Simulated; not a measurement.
`O=C=N[SiH](Cl)Cl` + CH₃OH → `CO[SiH](Cl)Cl` + `N=C=O` at 298.15 K and 1 bar (ligand exchange at the Si–N bond).

Computed with an electronic-structure code on PBE0-D4/def2-TZVP structures; ΔE is electronic, products minus reactants. CCSD(T)/CBS adds triple-zeta CCSD(T) − MP2 to the extrapolated MP2 energy (def2 sets, frozen cores). This one scheme is used for every species. Each species was taken in one conformer, which may not be the lowest.

```csv
species,CCSD(T)/CBS energy (Eh),H − E (kJ/mol),S (J/(mol·K))
`O=C=N[SiH](Cl)Cl`,-1377.30646,91.2,372.7
CH₃OH,-115.61712,146.3,238.2
`CO[SiH](Cl)Cl`,-1324.41131,166.5,360.8
`N=C=O`,-168.51995,67.5,238.3
```

H − E and S are ideal-gas, rigid-rotor, harmonic terms from PBE0-D4/def2-TZVP, for one conformer and one mirror image of each species. 1 Eh = 2625.50 kJ/mol, R = 8.31446 J/(mol·K).

**Question.** By hand: ΔE, ΔH, ΔS and ΔG.

**Answer.** ΔE = (-1324.41131) + (-168.51995) − (-1377.30646) − (-115.61712) = -0.00768 Eh = -20.2 kJ/mol. Δ(H − E) = 166.5 + 67.5 − 91.2 − 146.3 = -3.5, so ΔH = -23.7 kJ/mol. ΔS = 360.8 + 238.3 − 372.7 − 238.2 = -11.8 J/(mol·K). ΔG = -23.7 − 298.15 × (-11.8)/1000 = -20.2 kJ/mol.

**Question.** By hand: the equilibrium constant, and the temperature at which ΔG would vanish if ΔH and ΔS stayed fixed.

**Answer.** log₁₀ K = −ΔG/(RT ln 10) = 3.5. ΔG = 0 at ΔH/ΔS = 2008 K, though so small a ΔS makes that figure unsure.

The number of gas molecules stays the same, so ΔS is small and ΔH decides. A doubt of 5 kJ/mol in ΔE shifts log₁₀ K by 0.9 here. Other conformers and mirror images would add mixing entropy, several J/(mol·K) or more a flexible species. Modes under 60 cm⁻¹, often nearly free rotors, make the harmonic entropy too high. These are equilibria of isolated gas molecules and say nothing of rates. Largest T1 diagnostic: 0.018 (customary marks: 0.02 for closed shells, 0.045 for open ones).

Wall-clock times of runs on species here (4 to 9 atoms): PBE0-D4/def2-TZVP relaxation (4 runs), 6 to 33 s each; PBE0-D4/def2-TZVP vibrational analysis (4 runs), 16 s to 2.3 min each. They ran on 2 to 4 threads of Arm Neoverse V1 or Intel Xeon Platinum 8488C (where recorded). Some hosts were shared, so the times are rough. The program was a development build.
